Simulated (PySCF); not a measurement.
An EPR job, as run on `C/C=C/C[Se+]C#N` [radical].

Method: UKS B3LYP, def2-TZVP with a decontracted core on Se, pcH-1 on C H N, non-relativistic, mean-field spin-orbit, GIAO in PySCF 2.14.0.

Input of the driver that calls PySCF (job settings, then Cartesian coordinates in Å):

```
{"job": {"kind": "epr", "basis": "pcH-1"}, "charge": 1, "multiplicity": 2}
C     -2.0053    -0.8814    -0.2785
C     -0.6736    -0.3572    -0.5753
C     -0.2140     0.8449    -0.1472
C      1.0921     1.4103    -0.5446
Se     2.1781     0.9451     1.0725
C      2.3982    -0.8083     0.5938
N      2.5126    -1.9043     0.2890
H     -2.5939    -0.2181     0.3488
H     -2.5461    -1.0878    -1.2069
H     -1.9102    -1.8637     0.1960
H     -0.0429    -0.9735    -1.2064
H     -0.8258     1.4485     0.5127
H      1.0928     2.4962    -0.6266
H      1.5373     0.9489    -1.4246
```

The driver printed:

```
UKS, coarse grid
  cycle   1  E = -2650.59863574  |g| = 1.55e+00
  cycle   2  E = -2649.87276398  |g| = 1.48e+00
  cycle   3  E = -2650.12213740  |g| = 1.14e+00
  cycle   4  E = -2650.74322542  |g| = 2.37e-01
  cycle   5  E = -2650.75385257  |g| = 1.36e-01
  cycle   6  E = -2650.75899350  |g| = 7.02e-02
  cycle   7  E = -2650.76209980  |g| = 1.21e-02
  cycle   8  E = -2650.76218987  |g| = 4.84e-03
  cycle   9  E = -2650.76221524  |g| = 2.56e-03
  cycle  10  E = -2650.76222118  |g| = 1.40e-03
  cycle  11  E = -2650.76222457  |g| = 7.15e-04
UKS, final grid
  cycle   1  E = -2650.76224761  |g| = 1.01e-03
  cycle   2  E = -2650.76224582  |g| = 2.30e-03
  cycle   3  E = -2650.76224811  |g| = 3.39e-04
  cycle   4  E = -2650.76224817  |g| = 8.07e-05
  cycle   5  E = -2650.76224819  |g| = 6.27e-05
  cycle   6  E = -2650.76224819  |g| = 1.70e-05
E = -2650.76224819 Eh   <S^2> = 0.7564 (exact 0.7500)
g shifts (ppm)      1          2          3
  rmc          -213       -213       -213
  gc             24         30         56
  oz_so       -2295       6094      47366
  total       -2478       5920      47216
hyperfine (MHz)  atom isotope    a_iso     a_fc   dipolar eigenvalues
    0   13C     -10.61     -10.61     -3.84     -2.11      5.95
    1   13C      16.25      16.27    -25.94    -24.03     49.97
    2   13C      21.56      21.24    -20.72    -17.50     38.22
    3   13C      -6.22      -6.84     -1.95     -1.00      2.95
    4  77Se      -1.22       0.88   -255.01   -237.11    492.11
    5   13C     -15.10     -15.44     -4.04     -0.38      4.43
    6   14N       1.78       1.73     -4.03     -3.35      7.38
    7    1H      -0.84      -0.84     -2.30     -1.30      3.60
    8    1H      66.82      66.81     -3.71     -2.70      6.41
    9    1H      91.12      91.13     -3.87     -1.52      5.40
   10    1H     -18.01     -17.97    -11.48     -2.60     14.08
   11    1H     -11.71     -11.73     -9.35     -1.90     11.25
   12    1H       0.96       0.93     -3.48      0.09      3.38
   13    1H      -0.94      -0.93     -3.74      0.64      3.10
```

The program numbers atoms from 0. The g shifts stand along the tensor's principal axes 1 to 3: rmc is the relativistic mass correction, gc the gauge correction, oz_so the orbital-Zeeman/spin–orbit term. a_fc is the Fermi-contact part of a_iso, which also holds a spin–orbit part where one was computed. The run used 306 basis functions and 17 SCF iterations in all.

On an Arm Neoverse V1 with one thread, shared host, this took 3.5 min of wall time (grids of density and orbitals included) and 1.3 GiB of memory at its peak.

Problem. Where does the spin sit (Mulliken spin populations, atoms from 0)?

Solution. 4 Se +0.47, 1 C +0.30, 2 C +0.18, 6 N +0.09, 5 C -0.05, 9 H +0.03, 8 H +0.02, 3 C -0.02. Over all atoms they add up to 1.

Geometry: GFN2-xTB, one conformer, isolated ion. Scalar relativity, which matters for contact couplings of copper and heavier atoms, is left out.
Labels such as C1 count atoms from 1, the log's own numbers from 0.
